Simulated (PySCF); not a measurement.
Isomers of C6H10FN, from PBE0-D3(BJ)/def2-SVP geometry optimisation, gas phase (PySCF 2.14.0). One conformer each, no zero-point energy, no frequencies.

Question: Which is lower in electronic energy at this level?
A. `[CH2:1]=[CH:2][CH2:3][C@@H:4]([F:5])[CH2:6][N:7]=[CH2:8]` with C1–C2–C3–C4 125°, C2–C3–C4–F5 59°, C3–C4–C6–N7 -53°, C4–C6–N7–C8 -114°: A = 4831, B = 993.3, C = 934.7 MHz, dipole 1.60 D
B. `CC=C=C(F)N(C)C`: A = 3481, B = 1220, C = 974.7 MHz, dipole 2.06 D

Answer: A. That is `F[C@H](CC=C)CN=C`, 11.8 kcal/mol below the other.

```csv
SMILES,mapped SMILES,E (Eh),relative (kcal/mol),relative (kJ/mol),dipole (D)
C=CC[C@@H](F)CN=C,[CH2:1]=[CH:2][CH2:3][C@@H:4]([F:5])[CH2:6][N:7]=[CH2:8],-388.47943,0.0,0.0,1.60
CC=C=C(F)N(C)C,[CH3:1][CH:2]=[C:3]=[C:4]([F:5])[N:6]([CH3:7])[CH3:8],-388.46065,11.8,49.3,2.06
```

As drawn, the lower has a C=N bond, which the higher lacks; the higher has cumulated double bonds, which the lower lacks.

Timing: of two timed runs behind this (PBE0-D3(BJ)/def2-SVP geometry optimisation; inputs of 18 atoms), the shorter needed 54 s of wall time and the longer 1.8 min, on one thread of Intel Xeon Platinum 8488C (where recorded). Some hosts were shared, so the times are rough.
